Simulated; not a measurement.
Program: an electronic-structure code.

Input file:

```yaml
crystal:
  periodic: [false, false, false]
  atoms:
    - { symbol: Ga, position_ang: [0.45368, 0.0, 0.075886] }
    - { symbol: Cl, position_ang: [0.824828, 0.0, 2.213803] }
    - { symbol: H, position_ang: [1.730349, 0.0, -0.821866] }
    - { symbol: H, position_ang: [-1.051257, 0.0, -0.337623] }
basis:
  gaussian: { orbitals: def2-SVP }
hamiltonian:
  xc: b3lyp
  dispersion: d4
neb:
  order_check: false
  images: 0
  f_tol: 0.03
  max_iterations: 8
  final_atoms:
    - { symbol: Ga, position_ang: [-0.43382947, 0.0, -1.05594507] }
    - { symbol: Cl, position_ang: [1.43126148, 0.0, 1.33290999] }
    - { symbol: H, position_ang: [2.53936045, 0.0, 0.66809465] }
    - { symbol: H, position_ang: [-1.57919246, 0.0, 0.18514043] }
  initial_path:
    images:
      - { positions_ang: [[0.45368, 0.0, 0.075886], [0.824828, 0.0, 2.213803], [1.730349, 0.0, -0.821866], [-1.051257, 0.0, -0.337623]] }
      - { positions_ang: [[0.36294083, 0.0, 0.06071429], [0.96938039, 0.0, 2.14833053], [1.73821635, 0.0, -0.65176716], [-1.11293758, 0.0, -0.42707766]] }
      - { positions_ang: [[0.27220166, 0.0, 0.04554258], [1.11393279, 0.0, 2.08285806], [1.7460837, 0.0, -0.48166832], [-1.17461815, 0.0, -0.51653231]] }
      - { positions_ang: [[0.18146249, 0.0, 0.03037087], [1.25848518, 0.0, 2.01738559], [1.75395106, 0.0, -0.31156949], [-1.23629873, 0.0, -0.60598697]] }
      - { positions_ang: [[0.09072332, 0.0, 0.01519916], [1.40303757, 0.0, 1.95191312], [1.76181841, 0.0, -0.14147065], [-1.2979793, 0.0, -0.69544163]] }
      - { positions_ang: [[-1.585e-05, 0.0, 2.745e-05], [1.54758996, 0.0, 1.88644065], [1.76968576, 0.0, 0.02862819], [-1.35965988, 0.0, -0.78489629]] }
      - { positions_ang: [[-0.08677857, 0.0, -0.21116705], [1.52432427, 0.0, 1.77573452], [1.9236207, 0.0, 0.15652148], [-1.40356639, 0.0, -0.59088894]] }
      - { positions_ang: [[-0.17354129, 0.0, -0.42236156], [1.50105857, 0.0, 1.66502839], [2.07755564, 0.0, 0.28441477], [-1.44747291, 0.0, -0.3968816]] }
      - { positions_ang: [[-0.26030402, 0.0, -0.63355606], [1.47779287, 0.0, 1.55432225], [2.23149057, 0.0, 0.41230806], [-1.49137943, 0.0, -0.20287425]] }
      - { positions_ang: [[-0.34706674, 0.0, -0.84475057], [1.45452718, 0.0, 1.44361612], [2.38542551, 0.0, 0.54020136], [-1.53528595, 0.0, -0.00886691]] }
      - { positions_ang: [[-0.43382947, 0.0, -1.05594507], [1.43126148, 0.0, 1.33290999], [2.53936045, 0.0, 0.66809465], [-1.57919246, 0.0, 0.18514043]] }
```

Launched with:

```bash
$ dft run input.yaml --threads 1 --pin off --max-ram 2048MiB --backend cpu --events-out ev --progress --plain --runs-dir out
```

Question: What happens when this is run?

Answer: The program refused the input.

```
Error: 2 input errors — fix all and re-run
  1. invalid value for `neb.images`: must be ≥ 1; got 0
  2. invalid value for `neb.initial_path`: its number of entries is 11 where neb.images is 0 — a listed band holds both endpoints and every movable image in path order, neb.images + 2 = 2 entries, and is never re-spaced: set neb.images to 9, or list 2 entries
```

Time and hardware: the B3LYP-D4/def2-SVP path search behind this (4 atoms in its input) lasted 0.03 s of wall time on one thread of Intel Xeon Platinum 8488C (Sapphire Rapids). The host was shared, and the program was a development build.
